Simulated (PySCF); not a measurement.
# Spin states and ions at one geometry of Fr2F2

PySCF 2.14.0, RKS r2SCAN, Fr CRENBL with ECP78, F def2-SVP; non-relativistic Hamiltonian with scalar-relativistic core potentials where named; density fitting; no spin-orbit coupling; singlets restricted, open shells unrestricted. The geometry is relaxed for charge 0, singlet, vacuum:

```xyz
4

Fr    0.0000    0.0000    2.0909
Fr    0.0000    0.0000   -2.0909
F     1.5960    0.0000    0.0000
F    -1.5960    0.0000    0.0000
```

Energies count from the relaxed state; an electron taken off or put on is at rest in vacuum. Charges and spins are Mulliken's.

| state | energy (eV) | spin squared | charge on Fr1 (e) | spin on Fr1 (e) | dipole about the centre of mass (D) |
| --- | --- | --- | --- | --- | --- |
| charge 0, singlet, vacuum | 0.00 | 0.00 | 0.58 | 0.00 | 0.00 |
| charge 0, triplet, vacuum | 5.27 | 2.00 | 0.32 | 0.55 | 0.00 |

Problem. What does the state charge +1, doublet, vacuum give?

Solution. energy (eV) 8.30, spin squared 0.75, charge on Fr1 (e) 0.83, spin on Fr1 (e) 0.04, dipole about the centre of mass (D) 0.00.

With an electron taken off (doublet) the charges change, summed by element, by Fr +0.50 e, F +0.50 e. The vertical ionisation energy is 8.30 eV, against −ε(HOMO) = 5.18 eV of the relaxed state. The level lies 3.1 eV too high, as is usual for semilocal functionals and global hybrids, which keep a self-interaction error.

Open shells may have lower solutions than those found. Hard to converge, so the more doubtful: charge 0, triplet, vacuum; charge +1, doublet, vacuum.

No frequency check is given that shows the relaxed geometry to be a minimum.

Timing: 4 timed runs behind this (inputs of 4 atoms) needed 20 s to 1.7 min of wall time each, on 2 threads of Arm Neoverse V1. The hosts were shared with other jobs, which can slow a run.
